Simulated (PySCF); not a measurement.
# Computed structure and properties of [Hf(OCH3)2]2+

System: [Hf(OCH3)2]2+ (singlet); start: displaced along the imaginary mode (C2). Method: PySCF 2.14.0, RKS PBE0, Hf def2-SVP with ECP60, O def2-SVP, C def2-SVP, H def2-SVP; non-relativistic Hamiltonian with scalar-relativistic core potentials where named; density fitting; no spin-orbit coupling.

Input of the relaxation:

```python
mol = gto.M(atom='''
Hf    -0.00000    -0.00000    -0.41849
O      1.45198     0.00844     0.66855
C      2.41797     0.00910     1.74427
H      3.41710    -0.22849     1.28896
H      2.40978     1.03813     2.20119
H      2.10231    -0.77110     2.49128
O     -1.45198    -0.00844     0.66855
C     -2.41797    -0.00910     1.74427
H     -3.41710     0.22849     1.28896
H     -2.40978    -1.03813     2.20119
H     -2.10231     0.77110     2.49128''',
    basis={'Hf': 'def2-SVP', 'O': 'def2-SVP', 'C': 'def2-SVP', 'H': 'def2-SVP'},
    ecp={'Hf': 'def2-SVP'},
    charge=2, spin=0)
mf = dft.RKS(mol, xc='PBE0')
mf.grids.atom_grid = (50, 194)
mf = mf.density_fit()  # fitting sets: Hf def2-universal-JKFIT, O def2-universal-JKFIT, C def2-universal-JKFIT, H def2-universal-JKFIT
mf.conv_tol = 1e-08; mf.max_cycle = 55
mf.kernel(dm0)  # dm0: converged density of the start geometry
# quasi-Newton relaxation in Cartesian coordinates to a largest gradient under 0.00045 Eh/bohr, steps kept in the point group
```

Run from Python with OMP_NUM_THREADS=2; the lines above give its settings. Where DIIS fails, smearing, a level shift and second-order steps follow.
It took 27 s on 2 threads of Arm Neoverse V2 (shared host), from the converged density of the start.

Course of the relaxation:

```json
{"step": "0", "energy above end (eV)": "0.0714", "largest force component within the symmetry (eV/Å)": "0.810"}
{"step": "1", "energy above end (eV)": "0.0012", "largest force component within the symmetry (eV/Å)": "0.057"}
{"step": "2", "energy above end (eV)": "0.0001", "largest force component within the symmetry (eV/Å)": "0.035"}
{"step": "3", "energy above end (eV)": "0.0000", "largest force component within the symmetry (eV/Å)": "0.003"}
```

Relaxed geometry (C2):

```xyz
11

Hf    0.0000    0.0000   -0.4185
O     1.4519    0.0094    0.6685
C     2.4169    0.0110    1.7446
H     3.3957   -0.2292    1.3086
H     2.4213    1.0158    2.1897
H     2.1118   -0.7430    2.4828
O    -1.4519   -0.0094    0.6685
C    -2.4169   -0.0110    1.7446
H    -3.3957    0.2292    1.3086
H    -2.4213   -1.0158    2.1897
H    -2.1118    0.7430    2.4828
```

| contact | Å |
| --- | --- |
| Hf1–O2 (OCH3) | 1.814 |
| Hf1–O7 (OCH3) | 1.814 |

On the finer grid (75, 302):

```
HOMO                                                          : -18.38 eV
LUMO                                                          : -13.81 eV
Dipole about the centre of mass                               : 0.26 D
Set of Mulliken populations of Hf1 outside the core potential : s 2.17, p 6.10, d 1.84, f 0.14
D3(BJ) dispersion energy (not in the energies)                : -0.182 eV
```

```tsv
atom	Mulliken (e)	Löwdin (e)	spin (e)
Hf1	1.75	1.28	0.00
O2	-0.40	-0.01	0.00
C3	0.09	0.14	0.00
H4	0.15	0.08	0.00
H5	0.15	0.08	0.00
H6	0.14	0.08	0.00
O7	-0.40	-0.01	0.00
C8	0.09	0.14	0.00
H9	0.15	0.08	0.00
H10	0.15	0.08	0.00
H11	0.14	0.08	0.00
```

No frequency check is given for this geometry.

Taking off one OCH3 (charge -1, singlet; the rest: singlet) in vacuum, both parts rigid, costs 26.31 eV; the small basis without counterpoise inflates it. Most of it is the attraction of opposite charges; other ways to part are cheaper, and one spin state was tried for the rest.

Rigid scan of OCH3 along the line from its metal:

```tsv
distance to O2 (Å)	energy (eV)
1.51	3.115
1.61	1.166
1.71	0.247
1.81	0.000
1.91	0.181
2.01	0.622
2.21	1.861
```

One start shape was tried, so this needn't be the lowest isomer.
